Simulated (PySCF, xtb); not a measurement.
C₃H₁₁FSi₂, SMILES CC([SiH2][SiH2]F)C.

xtb with GFN2-xTB at its own geometry gives an orbital gap of 4.37 eV and a dipole moment of 1.67 D.

Geometry optimised at B3LYP-D3(BJ)/def2-SVP. The structure was generated by enumeration, and PubChem lists no compound with its InChIKey, so it may never have been made. One conformer was computed; it need not be the lowest.

Question: What does M06-2X/def2-TZVP run with PySCF give? (An estimate is asked for; the answer gives what the named calculation found.)

Answer: gap 9.04 eV (levels -8.91 and 0.13 eV), dipole 1.45 D.
